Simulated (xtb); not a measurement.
xtb input (GFN1-xTB):

```bash
xtb mol.xyz --gfn 1 --opt tight --chrg 0 --uhf 0
```
mol.xyz:
```
3

Y     -0.00000000    -0.00000000    -0.38613944
O      0.00000000     0.00000000     1.56699291
H      0.00000000     0.00000000     2.52349477
```

End of the output:

```
         :::::::::::::::::::::::::::::::::::::::::::::::::::::
         ::                     SUMMARY                     ::
         :::::::::::::::::::::::::::::::::::::::::::::::::::::
         :: total energy              -6.168982955411 Eh    ::
         :: gradient norm              0.000005857292 Eh/a0 ::
         :: HOMO-LUMO gap              1.698634095190 eV    ::
         ::.................................................::
         :: SCC energy                -6.189862384491 Eh    ::
         :: -> electrostatic           0.101766470305 Eh    ::
         :: repulsion energy           0.021352010535 Eh    ::
         :: dispersion energy         -0.000472581454 Eh    ::
         :: halogen bond corr.         0.000000000000 Eh    ::
         :: add. restraining           0.000000000000 Eh    ::
         :: total charge              -0.000000000000 e     ::
         :::::::::::::::::::::::::::::::::::::::::::::::::::::

           -------------------------------------------------
          |                Property Printout                |
           -------------------------------------------------

    * Orbital Energies and Occupations

         #    Occupation            Energy/Eh            Energy/eV
      -------------------------------------------------------------
         1        2.0000           -0.6506759             -17.7058
         2        2.0000           -0.4793197             -13.0430
         3        2.0000           -0.3791617             -10.3175
         4        2.0000           -0.3791617             -10.3175
         5        2.0000           -0.2912298              -7.9248 (HOMO)
         6                         -0.2288061              -6.2261 (LUMO)
         7                         -0.2288061              -6.2261
         8                         -0.2262789              -6.1574
         9                         -0.2262789              -6.1574
        10                         -0.2136463              -5.8136
        11                         -0.0269051              -0.7321
        12                         -0.0269051              -0.7321
        13                         -0.0224846              -0.6118
        14                          0.3028865               8.2420
        15                          0.5194310              14.1344
      -------------------------------------------------------------
                  HL-Gap            0.0624237 Eh            1.6986 eV
             Fermi-level           -0.2603168 Eh           -7.0836 eV

  Mulliken/CM5 charges         n(s)   n(p)   n(d)
     1Y     0.51154  0.67582   1.776  0.493  0.220
     2O    -0.79706 -1.12893   1.612  5.185  0.000
     3H     0.28552  0.45311   0.714  0.000  0.000

Wiberg/Mayer (AO) data.
largest (>0.10) Wiberg bond orders for each atom

 ---------------------------------------------------------------------------
     #   Z sym  total        # sym  WBO       # sym  WBO       # sym  WBO
 ---------------------------------------------------------------------------
     1  39 Y    0.963 --     2 O    0.899
     2   8 O    1.771 --     1 Y    0.899     3 H    0.872
     3   1 H    0.936 --     2 O    0.872
 ---------------------------------------------------------------------------

Topologies differ in total number of bonds
Writing topology from bond orders to xtbtopo.mol

 dipole moment from electron density (au)
     X       Y       Z
   0.0000   0.0000  -0.7482  total (Debye):    1.902

           -------------------------------------------------
          |                Geometry Summary                 |
           -------------------------------------------------

      molecular mass/u    :      105.9131860
   center of mass at/Å    :        0.0000000       0.0000000      -0.1434000
  moments of inertia/u·Å² :        0.1598072E-25   0.6784338E+02   0.6784338E+02
rotational constants/cm⁻¹ :        0.1054873E+28   0.2484787E+00   0.2484787E+00

 * 1 selected distances

     #   Z          #   Z                                           value/Å
     2   8 O        3   1 H                                       0.9599861 (max)
Note: The following floating-point exceptions are signalling: IEEE_UNDERFLOW_FLAG IEEE_DENORMAL
normal termination of xtb

 * 1 distinct bonds (by element types)

   Z      Z             #   av. dist./Å        max./Å        min./Å
   1 H    8 O           1     0.9599861     0.9599861     0.9599861

optimized geometry written to: xtbopt.xyz

           -------------------------------------------------
          | TOTAL ENERGY               -6.168982955411 Eh   |
          | GRADIENT NORM               0.000005857292 Eh/α |
          | HOMO-LUMO GAP               1.698634095190 eV   |
           -------------------------------------------------

------------------------------------------------------------------------
------------------------------------------------------------------------
 total:
 SCF:
 ANC optimizer:
```
